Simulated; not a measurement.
The gradient vanishes at this geometry of TaH4 (point group D2d).

```xyz
5

Ta     0.0000     0.0000     0.0000
H      1.4629     0.0379    -1.0083
H      0.0379     1.4629     1.0083
H     -1.4629    -0.0379    -1.0083
H     -0.0379    -1.4629     1.0083
```
Charge 0, spin multiplicity 2.

**Question.** A frequency calculation with PBE/def2-TZVP with def2 ECPs, unrestricted follows. What does it show?

**Answer.** Minimum. Modes (cm⁻¹): 493, 523, 529, 530, 716, 1808, 1808, 1817, 1858. At this point <S²> = 0.76. Spin–orbit coupling is left out, which matters for heavy atoms. The multiplicity was held at 2; other spin states were not compared, and one may lie lower.
